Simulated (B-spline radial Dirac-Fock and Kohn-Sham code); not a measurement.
# X-ray form factors of radium in several charge states

The computed values come from a radial finite-basis atomic code: Dirac-Fock densities.

Configurations: Ra¹⁷⁺ [Xe] 4f14 5d3; Ra¹⁸⁺ [Xe] 4f14 5d2; Ra¹⁹⁺ [Xe] 4f14 5d1. The first column is f₀ of Ra¹⁷⁺, the others are differences from it.

```
s (Å⁻¹)   Ra¹⁷⁺  Δ Ra¹⁸⁺  Δ Ra¹⁹⁺
      0  71.000   -1.000   -2.000
    0.1  70.020   -0.929   -1.861
    0.2  67.249   -0.740   -1.491
    0.3  63.136   -0.492   -0.999
    0.4  58.264   -0.250   -0.518
    0.5  53.185   -0.065   -0.145
    0.7  43.870   +0.083   +0.165
    0.9  36.479   +0.047   +0.099
    1.1  30.730   -0.012   -0.020
    1.4  24.189   -0.029   -0.061
```
